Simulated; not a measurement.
The numbers below are computed, except where a source is named.
O3+, 5 electrons, occupied as [He] 2s2 2p1 (the NIST ground configuration). Level of theory: Dirac Kohn-Sham, PBE, spin-unpolarised, spherical densities, point nucleus; open shells are shared between the two j in proportion to 2j + 1 (a radial shooting solver on a logarithmic mesh with Libxc functionals).

Radial electron density D(r) = 4 pi r^2 rho(r):

r (bohr)  D(r) (e/bohr)
0.01397          0.6312
0.01706          0.8955
0.02083           1.257
0.02525           1.718
0.03083           2.342
0.03766           3.131
0.046             4.085
0.05618           5.178
0.06862           6.335
0.08382           7.422
0.1024            8.254
0.125             8.615
0.1527            8.330
0.1865            7.358
0.2278            5.865
0.2761            4.298
0.3372            2.989
0.4118            2.363
0.503             2.457
0.6144            2.937
0.7504            3.266
0.9166            3.048
1.119             2.286
1.367             1.335
1.67             0.5880
2.04             0.1866
2.491           0.03995
3.043          0.005319

D(r) has 2 maxima, at r = 0.127, 0.775 bohr, and minima at 0.439 bohr, inside which lie 2.13 electrons.

The calculation behind this took 0.06 s on one thread (processor not recorded).
